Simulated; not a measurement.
Reactions of BClH$_{4}$Si, SMILES `[SiH3]BCl`.

Program: an electronic-structure code. Geometries: PBE0-D4/def2-TZVP. ΔE: electronic, gas phase. CBS: MP2 limit from def2 TZ/QZ plus the TZ coupled-cluster correction, frozen cores. Small cases extrapolate CCSD(T) itself. No spin–orbit coupling; open shells (•) take unrestricted orbitals. Spin–orbit coupling would lower the free atoms: a little for B, Cl, Si. def2 core potentials past Kr. Bonds to Br, Te are less sure, by a few kJ/mol each and by 10 to 20 or more in all where they break to atoms, as the def2 sets lack core-valence functions. Scalar relativity is left out up to krypton. Each species was taken in one conformer, which may not be the lowest.

```json
{"reaction": "`[SiH3]BCl` + `C[SiH2]O` → `C[SiH2]OB[SiH3]` + HCl", "MP2/CBS(def2) (eV)": "-0.39", "CCSD/CBS(def2) (eV)": "-0.43", "CCSD(T)/CBS(def2) (eV)": "-0.42"}
{"reaction": "`[SiH3]BCl` + H₂Te → `ClB[TeH]` + SiH₄", "MP2/CBS(def2) (eV)": "-1.02", "CCSD/CBS(def2) (eV)": "-0.85", "CCSD(T)/CBS(def2) (eV)": "-0.89"}
{"reaction": "`[SiH3]BCl` + `C=N` → `C=NB[SiH3]` + HCl", "MP2/CBS(def2) (eV)": "-0.37", "CCSD/CBS(def2) (eV)": "-0.33", "CCSD(T)/CBS(def2) (eV)": "-0.36"}
{"reaction": "`[SiH3]BCl` → B• + Cl• + 4 H• + Si•", "MP2/CBS(def2) (eV)": "21.96", "CCSD/CBS(def2) (eV)": "21.61", "CCSD(T)/CBS(def2) (eV)": "21.87"}
{"reaction": "`[SiH3]BCl` + CH₃NH₂ → `CNBCl` + SiH₄", "MP2/CBS(def2) (eV)": "-1.84", "CCSD/CBS(def2) (eV)": "-1.76", "CCSD(T)/CBS(def2) (eV)": "-1.76"}
{"reaction": "`[SiH3]BCl` + `O=C[TeH]` → `O=C[Te][SiH3]` + `BCl`", "MP2/CBS(def2) (eV)": "-0.97", "CCSD/CBS(def2) (eV)": "-0.81", "CCSD(T)/CBS(def2) (eV)": "-0.83"}
{"reaction": "`[SiH3]BCl` + HBr → `ClBBr` + SiH₄", "MP2/CBS(def2) (eV)": "-1.17", "CCSD/CBS(def2) (eV)": "-1.04", "CCSD(T)/CBS(def2) (eV)": "-1.05"}
{"reaction": "`[SiH3]BCl` + `CSS` → `CSS[SiH3]` + `BCl`", "MP2/CBS(def2) (eV)": "-0.93", "CCSD/CBS(def2) (eV)": "-0.79", "CCSD(T)/CBS(def2) (eV)": "-0.81"}
{"reaction": "`[SiH3]BCl` + `C=C=C(C)F` → `C=C=C(C)BCl` + `F[SiH3]`", "MP2/CBS(def2) (eV)": "-3.12", "CCSD/CBS(def2) (eV)": "-2.87", "CCSD(T)/CBS(def2) (eV)": "-2.86"}
{"reaction": "`[SiH3]BCl` + `OC(F)(F)F` → `FC(F)(F)OBCl` + SiH₄", "MP2/CBS(def2) (eV)": "-1.48", "CCSD/CBS(def2) (eV)": "-1.44", "CCSD(T)/CBS(def2) (eV)": "-1.43"}
```

Largest T1 diagnostic: 0.017, for `C=NB[SiH3]`.

Extrapolated directly: `[SiH3]BCl` → B• + Cl• + 4 H• + Si•.

Wall-clock times of runs on species here (2 to 14 atoms): PBE0-D4/def2-TZVP relaxation (23 runs), 0.65 to 80 s each on 2 to 4 threads, plus one NVIDIA H100 GPU for one of the runs; PBE0-D4/def2-TZVP vibrational analysis (21 runs), 1.5 s to 4 min each on 2 to 4 threads. They ran on various AMD EPYC, Arm Neoverse and Intel Xeon processors (where recorded). Some hosts and some GPUs were shared, and the program was a development build.
